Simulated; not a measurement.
Geometry optimisation, DFT LDA, scalar-relativistic, plane waves, PAW.

The input (input.yaml):

```yaml
crystal:
  lattice:
    - [7.67918, 0.0, 0.0]
    - [0.0, 7.67918, 0.0]
    - [0.0, 0.0, 20.219735]
  atoms:
    - { symbol: H, position: [0.40939201, 0.0, 0.04945663] }
    - { symbol: H, position: [0.09060797, 0.0, 0.04945663] }
    - { symbol: H, position: [0.90939198, 0.0, 0.04945663] }
    - { symbol: H, position: [0.59060795, 0.0, 0.04945663] }
    - { symbol: H, position: [0.40939201, 0.49999998, 0.04945663] }
    - { symbol: H, position: [0.09060797, 0.49999998, 0.04945663] }
    - { symbol: H, position: [0.90939198, 0.49999998, 0.04945663] }
    - { symbol: H, position: [0.59060795, 0.49999998, 0.04945663] }
    - { symbol: Si, position: [0.24999999, 0.0, 0.09226135] }
    - { symbol: Si, position: [0.74999997, 0.0, 0.09226135] }
    - { symbol: Si, position: [0.24999999, 0.49999998, 0.09226135] }
    - { symbol: Si, position: [0.74999997, 0.49999998, 0.09226135] }
    - { symbol: Si, position: [0.24999999, 0.24999999, 0.15939873] }
    - { symbol: Si, position: [0.74999997, 0.24999999, 0.15939873] }
    - { symbol: Si, position: [0.24999999, 0.74999997, 0.15939873] }
    - { symbol: Si, position: [0.74999997, 0.74999997, 0.15939873] }
    - { symbol: Si, position: [0.0, 0.24999999, 0.2265361] }
    - { symbol: Si, position: [0.49999998, 0.24999999, 0.2265361] }
    - { symbol: Si, position: [0.0, 0.74999997, 0.2265361] }
    - { symbol: Si, position: [0.49999998, 0.74999997, 0.2265361] }
    - { symbol: Si, position: [0.0, 0.0, 0.29367348] }
    - { symbol: Si, position: [0.49999998, 0.0, 0.29367348] }
    - { symbol: Si, position: [0.0, 0.49999998, 0.29367348] }
    - { symbol: Si, position: [0.49999998, 0.49999998, 0.29367348] }
    - { symbol: Si, position: [0.24999999, 0.09690689, 0.3558652] }
    - { symbol: Si, position: [0.74999997, 0.09690689, 0.3558652] }
    - { symbol: Si, position: [0.24999999, 0.40309309, 0.3558652] }
    - { symbol: Si, position: [0.74999997, 0.40309309, 0.3558652] }
    - { symbol: Cl, position: [0.74999997, -0.00124223, 0.45597707] }
    - { symbol: Cl, position: [0.24999999, 0.5012422, 0.45597707] }
    - { symbol: Cl, position: [0.74999997, 0.5012422, 0.45597707] }
    - { symbol: B, position: [0.47847166, 0.51200795, 0.49257498], spin: 1.0 }
magnetization:
  spin_polarized: true
basis:
  ecutwfc: 420.0
kpoints:
  mp_grid: { grid: [2, 2, 1] }
hamiltonian:
  xc: lda
  pseudopotentials: { kind: paw, paw: { folder: soft_1 } }
scf:
  occupations: { method: gaussian, width: 0.05 }
  lower_state_search: "off"
relax:
  f_tol: 0.03
  max_steps: 60
  adjacent_minimum: "off"
  constraints: [{ sites: [0, 1, 2, 3, 4, 5, 6, 7, 8, 9, 10, 11] }]
```

Launched with:

```bash
$ dft run input.yaml --threads 4 --pin off --max-ram 10240MiB --backend cpu --events-out ev --progress --plain --runs-dir out
```

Where does it end, and by what steps?

It converged. Limits of this set-up: thin slab, slab without dipole correction, PAW files made for another functional. After 9 steps the energy has fallen by 1.869 eV; B32 moved furthest, 0.47 Å.

```tsv
step	energy less start (eV)	largest force component (eV/Å)	accepted
0	0.0000	2.379	yes
1	-1.1911	1.236	yes
2	-1.5845	0.810	yes
3	-1.6918	0.658	yes
4	-1.7990	0.484	yes
5	-1.8511	0.231	yes
6	-1.7447	0.963	no
7	-1.8664	0.066	yes
8	-1.8675	0.059	yes
9	-1.8694	0.022	yes
```

```xyz
32
Lattice="7.6792 0.0000 0.0000 0.0000 7.6792 0.0000 0.0000 0.0000 20.2197" Properties=species:S:1:pos:R:3
H 3.144 0.000 1.000
H 0.696 0.000 1.000
H 6.983 0.000 1.000
H 4.535 0.000 1.000
H 3.144 3.840 1.000
H 0.696 3.840 1.000
H 6.983 3.840 1.000
H 4.535 3.840 1.000
Si 1.920 0.000 1.865
Si 5.759 0.000 1.865
Si 1.920 3.840 1.865
Si 5.759 3.840 1.865
Si 1.899 1.921 3.137
Si 5.772 1.920 3.131
Si 1.918 5.754 3.236
Si 5.768 5.762 3.256
Si -0.010 1.906 4.473
Si 3.841 1.854 4.375
Si 0.019 5.801 4.645
Si 3.830 5.788 4.608
Si 0.121 0.104 5.942
Si 3.725 0.092 5.892
Si 0.037 3.790 5.909
Si 3.825 3.726 5.746
Si 1.946 0.521 7.416
Si 5.749 0.609 6.963
Si 1.964 2.821 6.841
Si 5.736 3.002 6.849
Cl 5.665 0.066 8.966
Cl 2.293 3.956 9.009
Cl 5.372 3.827 9.042
B 3.829 4.365 9.843
```

Time of the run: 4.9 min on 4 threads of Arm Neoverse N1 (shared host), peak memory 2.5 GiB.
